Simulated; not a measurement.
The gradient vanishes at this geometry of [SF3]+.

```xyz
4

S     -0.3863     0.0000     0.0000
F     -0.3842     0.0000     1.6012
F     -0.3842     0.0000    -1.6012
F      1.1549     0.0000     0.0000
```
Charge +1, spin multiplicity 1.

### Question
Is this stationary point a minimum or a saddle point for PBE/def2-TZVP, restricted? Give the evidence from the Hessian.

### Answer
First-order saddle, 385i cm⁻¹. Vibrational wavenumbers (cm⁻¹): 385i, 381, 501, 623, 823, 890. The lowest imaginary mode moves mainly S1, F2, F3. Stepping along it and relaxing lowers the energy by 54.3 kcal/mol: the bonds are kept, in a shape that is pyramidal, angles summing to 300° (that point against this one: F–S 1.53 against 1.54/1.60 Å; sorted bond angles differing by up to 80°), and the point group is then C3v (minimum).
